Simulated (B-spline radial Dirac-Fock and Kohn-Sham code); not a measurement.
## Mt: input and output of one calculation

ΔSCF core binding energies without Breit or QED terms, calculated with a radial finite-basis atomic code. Keys: rel is the Hamiltonian (dirac, or spin-free x2c and nr, where L3 and M5 stand for the whole 2p and 3d shells), method is hf or an exchange,correlation pair (spin-unpolarised, also for the hole states), nuc the nuclear model, radius_factor scales its radius, rmax is the box in bohr, h the logarithmic mesh step, order the B-spline order, points the quadrature points per cell, c_factor scales the speed of light, and damp, ndamp, maxit and tol steer the iteration. The run stops when the commutator error falls below 10·tol·max(1, Z/10), or the numerical noise floor, and the energy has settled to about 1e-8 Ha; the virial ratio is −V/T.

Input (task.json):

```json
{"items": [{"Z": 109, "q": 0, "cfg": [[1, 0, 2], [2, 0, 2], [2, 1, 6], [3, 0, 2], [3, 1, 6], [3, 2, 10], [4, 0, 2], [4, 1, 6], [4, 2, 10], [4, 3, 14], [5, 0, 2], [5, 1, 6], [5, 2, 10], [5, 3, 14], [6, 0, 2], [6, 1, 6], [6, 2, 7], [7, 0, 2]], "A": 277, "rrms": 6.0196, "do": "settings", "holes": ["K", "L3", "M5"],
  "settings": [{"rel": "dirac", "method": "hf", "nuc": "fermi", "radius_factor": 1.0, "rmax": 45.0, "h": 0.3, "order": 8, "points": 10, "c_factor": 1.0, "maxit": 93, "damp": 0.5, "ndamp": 3, "tol": 1e-14}]}]}
```

Command: `python xray2_run.py task.json out`

Ground-state iterations:

```
iter   energy (Ha)        error
   1   -43918.92002500  7.83e+00
   2   -43924.34125836  4.96e-01
   3   -43925.64347771  1.57e-01
   4   -43925.67140730  6.81e-02
   5   -43925.67507303  1.17e-02
   6   -43925.67537227  1.65e-03
   7   -43925.67538527  1.55e-04
   8   -43925.67538554  3.20e-05
   9   -43925.67538555  1.89e-05
  10   -43925.67538556  7.17e-07
  11   -43925.67538556  1.64e-07
  12   -43925.67538556  2.35e-08
```

The ground state converged in 12 iterations, with total energy -43925.67539 Ha, virial ratio 1.72252 and highest orbital energy -9.55 eV. ΔSCF binding energies: K (1s) 178677.9 eV, L3 (2p3/2) 25644.6 eV, M5 (3d5/2) 5744.8 eV.

One setting is outside the advised range (tolerance below the noise), but here it does no visible harm: the result matches the run with default settings.
